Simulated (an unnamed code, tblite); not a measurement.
Forces on (HBe-mu-Me)2 (C₂H₈Be₂) at its PBE0-D4/def2-TZVP geometry. Charge 0, multiplicity 1.

The xTB rows come from tblite. Another isomer (singlet) lies 0.34 eV lower at PBE0-D4/def2-TZVP; other spin states weren't run for this one.

GFN1-xTB (tblite), largest force 1.61 eV/Å:

```xyz
12
positions Å, forces eV/Å
Be    0.224    0.945   -0.328    0.385    1.408   -0.671
Be   -0.087   -1.006   -0.177   -0.085   -1.542   -0.442
C    -1.446    0.207   -0.297   -0.821    0.126   -0.066
C     1.388   -0.181    0.514    0.736   -0.088    0.380
H     0.539    2.145   -0.855   -0.165   -0.716    0.233
H    -0.171   -2.309   -0.510    0.070    0.758    0.119
H    -1.665    1.165    0.202   -0.211   -0.235   -0.055
H    -1.984    0.220   -1.245   -0.194    0.049    0.238
H    -1.938   -0.549    0.334   -0.130    0.277   -0.095
H     1.546    0.725    1.121    0.143   -0.283    0.046
H     2.323   -0.371   -0.012    0.047    0.016    0.307
H     1.272   -0.990    1.253    0.224    0.229    0.006
```

GFN2-xTB (tblite), largest force 1.07 eV/Å:

```
Be 0.277 0.872 -0.550
Be -0.019 -0.987 -0.406
C -0.699 0.117 0.069
C 0.564 -0.057 0.431
H -0.097 -0.406 0.145
H 0.036 0.433 0.080
H -0.226 -0.265 -0.133
H -0.180 0.050 0.278
H -0.136 0.299 -0.176
H 0.188 -0.322 -0.014
H 0.015 0.023 0.334
H 0.278 0.242 -0.058
```

PBE-D4/def2-TZVP (unnamed code), largest force 0.24 eV/Å:

```
Be 0.004 0.011 -0.007
Be 0.000 -0.013 -0.005
C 0.188 -0.030 -0.007
C -0.158 0.017 -0.106
H 0.017 0.067 -0.026
H -0.005 -0.072 -0.016
H -0.055 0.200 0.089
H -0.131 0.005 -0.200
H -0.112 -0.158 0.117
H 0.048 0.186 0.118
H 0.212 -0.042 -0.102
H -0.009 -0.172 0.146
```

Wall time with 12 atoms in the input: PBE-D4/def2-TZVP single point in the unnamed code, 1.2 s on 2 threads, on Intel Xeon 6975P-C. Time covers all that its run computed. The hosts were shared with other jobs. The unnamed code was a development build.
